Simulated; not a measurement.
The structure below was handed to an optimiser as a first guess. GeCl3(CH3), start shape: square pyramidal with the centre at the apex.

```xyz
8

Ge    -0.7927     0.0000     0.8626
C      1.0740     0.0000    -0.0078
H      1.8380     0.0000     0.7696
H      1.1866    -0.8898    -0.6272
H      1.1866     0.8898    -0.6272
Cl    -0.7927     2.1144    -0.1233
Cl    -2.9071     0.0000    -0.1233
Cl    -0.7927    -2.1144    -0.1233
```
Charge 0, spin multiplicity 1.

Q: Does this structure survive relaxation with PBE0/def2-TZVP, restricted as run, and what comes out?

A: After 16 energy evaluations the energy has fallen by 116.9 kcal/mol and the intended bonds are there, in a shape that is tetrahedral. The end point (C3v): first-order saddle, 124i cm⁻¹. The lowest imaginary mode moves mainly H3, H4, H5. The symmetry of the start probably held the run here.
Displaced along the imaginary mode, the structure relaxes by a further 0.92 kcal/mol and now the bonds are those of the previous point, in a shape that is tetrahedral (now against before: another conformation, Cl–Ge–C–H torsions 60° against 0/120°). The end point (C3v): minimum.

Final geometry:
```xyz
8

Ge    -0.7874    -0.0001    -0.1661
C      1.0981     0.0000     0.2316
H      1.3077    -0.7877     0.9551
H      1.6545    -0.1817    -0.6878
H      1.3727     0.9695     0.6472
Cl    -1.2834     1.5219    -1.5815
Cl    -1.9534     0.3499     1.5900
Cl    -1.4089    -1.8719    -0.9884
```

Bonds are judged by distance (1.2 times the sum of covalent radii, 1.32 for bridging hydrogen, 1.5 where pieces are held stiffly; atoms across a flat four-ring of two O, N, S or halogen bridges, and doubly bridged s-block atoms, are not joined).
